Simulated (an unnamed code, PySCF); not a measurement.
Gas-phase reaction 2 R1 → P1 + P2, each structure at its B3LYP-D3(BJ)/def2-SVP stationary point, reached from a drawn start (curvature not checked).
R1: B3H6N3 (SMILES B1NBNBN1), charge 0, multiplicity 1.
P1: B6H10N6 (SMILES B1NBN(B2NBNBN2)BN1), charge 0, multiplicity 1.
P2: H2 (SMILES [H][H]), charge 0, multiplicity 1.

P less R. No zero-point or thermal terms. One arrangement of each flexible species, with no search for the lowest.

Correlated levels freeze the cores.

The values were computed with the unnamed code (Gaussian basis) for Hartree–Fock, density functionals and correlated methods; PySCF for the D3/D4 terms. No computed number here is a measurement.

Question: One of these levels gives -46.7 kJ/mol for the reaction energy. Which one is it?
(A) HF/cc-pVQZ
(B) r2SCAN-D3(BJ)/def2-TZVPP
(C) PBE-D3(BJ)/def2-TZVPP
(D) MP2/cc-pVQZ

Answer: D, MP2/cc-pVQZ. The others give -13.6 (HF/cc-pVQZ), -34.9 (PBE-D3(BJ)/def2-TZVPP), -39.7 (r2SCAN-D3(BJ)/def2-TZVPP)

The unnamed code is an electronic-structure program.
